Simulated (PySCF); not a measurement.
C2H6Al (SMILES [CH3][Al+][CH3]), charge +1, singlet, at a GFN2-xTB geometry (such geometries of metal compounds can be far from the true shape). Base run: DF-HF/aug-cc-pVDZ run with PySCF.

The PySCF input:
```python
from pyscf import gto, scf
import numpy

mol = gto.M(
    atom='''
Al   -0.00000000    0.00000000   -0.00000000
C     1.50720605    0.20042735   -1.23909353
H     2.19275998   -0.66045124   -1.17828475
H     2.09155963    1.10777030   -1.01536712
H     1.16035750    0.27671081   -2.28248740
C    -1.50720605   -0.20042735    1.23909353
H    -2.07340287   -1.12374067    1.03486934
H    -2.20884983    0.64552472    1.15629899
H    -1.16242441   -0.24581393    2.28497092
''',
    basis='aug-cc-pvdz',
    charge=1,
    verbose=4,
)
print('smallest overlap eigenvalue', numpy.linalg.eigvalsh(mol.intor('int1e_ovlp'))[0])

mf = scf.RHF(mol)
mf = mf.density_fit(auxbasis='def2-universal-jkfit')
mf.kernel()
mf.analyze()
```

Each row names what was changed in the base input. The threshold rows call `scf.addons.remove_linear_dep_` with both `threshold` and `lindep` set to the value shown.

| change | ΔE vs base (µEh) | basis functions | orbitals kept | SCF cycles | outcome |
|---|---|---|---|---|---|
| base | 0.0 | 127 | 127 | 9 | converged |
| cart = on | -794 | 133 | 133 | 9 | converged |
| remove_linear_dep_ threshold = 1e-5 | 0.0 | 127 | 127 | 9 | converged |
| remove_linear_dep_ threshold = 1e-4 | 0.0 | 127 | 127 | 9 | converged |
| remove_linear_dep_ threshold = 1e-8 | 0.0 | 127 | 127 | 9 | converged |
| remove_linear_dep_ threshold = 1e-6 | 0.0 | 127 | 127 | 9 | converged |
| remove_linear_dep_ threshold = 1e-2 | - | 127 | - | 50 | not converged |
| remove_linear_dep_ threshold = 1e-3 | - | 127 | - | 50 | not converged |
